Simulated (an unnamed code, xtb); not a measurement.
Final energies of CH7ClSi2 (drawn as C[SiH2][SiH2]Cl), multiplicity 1 in kcal/mol relative to the start "all coordinates scaled by 1.40", each level at its own relaxed geometry (xtb for GFN2-xTB, else the unnamed code in def2-TZVP; the unnamed code runs restricted). A star marks a level that ends at another structure (bonds, symmetry or shape) than B3LYP (VWN5). A few starts can't show that the lowest structure is among them.

The structure taken as zero, at B3LYP (VWN5)/def2-TZVP:

```xyz
11

C     -1.5948    -0.7212    -0.0026
Si    -0.4417     0.7476    -0.2346
Si     1.7894     0.2079     0.2817
Cl     2.4091    -1.3961    -0.9010
H     -1.5933    -1.0623     1.0344
H     -2.6184    -0.4485    -0.2679
H     -1.2907    -1.5570    -0.6353
H     -0.4863     1.2332    -1.6376
H     -0.8435     1.8740     0.6506
H      1.9535    -0.2105     1.6948
H      2.7168     1.3331     0.0175
```
Charge 0, spin multiplicity 1.

Some of these ends are very flat (a mode under 20 cm⁻¹), so their symmetry is not resolved and earns no star.

```json
[
 {"start": "all coordinates scaled by 1.40", "ends at B3LYP (VWN5) as": "same bonds (C1)", "GFN2-xTB": "0.0", "PBE": "0.0", "B3LYP (VWN5)": "0.0"},
 {"start": "H9 moved onto Si3", "ends at B3LYP (VWN5) as": "same bonds (C1); against the zero: nearly the same geometry", "GFN2-xTB": "33.9*", "PBE": "0.0", "B3LYP (VWN5)": "0.0"},
 {"start": "positions of C1 and Si3 exchanged", "ends at B3LYP (VWN5) as": "[SiH3][SiH2]CCl (C1)", "GFN2-xTB": "32.8", "PBE": "38.7", "B3LYP (VWN5)": "39.5"}
]
```

* H9 moved onto Si3, GFN2-xTB: complex of CH4Si + ClH3Si (closest contact H···H 2.9 Å), C[SiH].[SiH3]Cl (Cs).
